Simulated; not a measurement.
`C/C([SiH3])=C\N` and `C/C(S)=C/N` differ in one atom or group (the configuration at the double bond changes too).

PBE0-D4/def2-TZVP geometries, multiplicity 1. Each molecule was computed in one conformer, which needn't be the lowest.

| property | `C/C([SiH3])=C\N` |
| --- | --- |
| HOMO energy (ωB97M-V/def2-TZVPP) / eV | -8.15 |
| LUMO energy (ωB97M-V/def2-TZVPP) / eV | 2.16 |
| HOMO–LUMO gap (PBE/def2-TZVPP) / eV | 4.56 |
| LUMO energy (PBE/def2-TZVPP) / eV | -0.36 |
| size of the dipole moment (B3LYP/def2-TZVPP) / D | 2.87 |
| HOMO energy (PBE/def2-TZVPP) / eV | -4.92 |

Task: What does the change do to each property? (Estimate.)

Result: Computed: 
```json
{"property": "HOMO energy (ωB97M-V/def2-TZVPP) / eV", "`C/C(S)=C/N`": "-8.07", "shift": "0.08"}
{"property": "LUMO energy (ωB97M-V/def2-TZVPP) / eV", "`C/C(S)=C/N`": "2.22", "shift": "0.06"}
{"property": "HOMO–LUMO gap (PBE/def2-TZVPP) / eV", "`C/C(S)=C/N`": "4.21", "shift": "-0.35"}
{"property": "LUMO energy (PBE/def2-TZVPP) / eV", "`C/C(S)=C/N`": "-0.61", "shift": "-0.25"}
{"property": "size of the dipole moment (B3LYP/def2-TZVPP) / D", "`C/C(S)=C/N`": "1.84", "shift": "-1.03"}
{"property": "HOMO energy (PBE/def2-TZVPP) / eV", "`C/C(S)=C/N`": "-4.82", "shift": "0.10"}
```

With PBE0 the HOMO rises by 0.07 eV and the LUMO falls by 0.28 eV, so the gap narrows by about 0.35 eV. PBE moves the HOMO by 0.10 eV and ωB97M-V by 0.08 eV. Dipoles are sizes alone; their direction can turn.

B3LYP here is the variant with VWN-RPA as its local correlation; programs differ in this.

Positive LUMOs are unbound, so they and the gaps depend on the basis.

Wall times of runs on species here (12 to 14 atoms): PBE0-D4/def2-TZVPP single point (2 runs), 2.8 to 3 s each; wB97M-V/def2-TZVPP single point (2 runs), 11 s each; PBE0-D4/def2-TZVP relaxation (2 runs), 30 to 43 s each. They ran on 4 threads of Arm Neoverse V1 or Arm Neoverse V2. The hosts were shared with other jobs. The program was a development build.
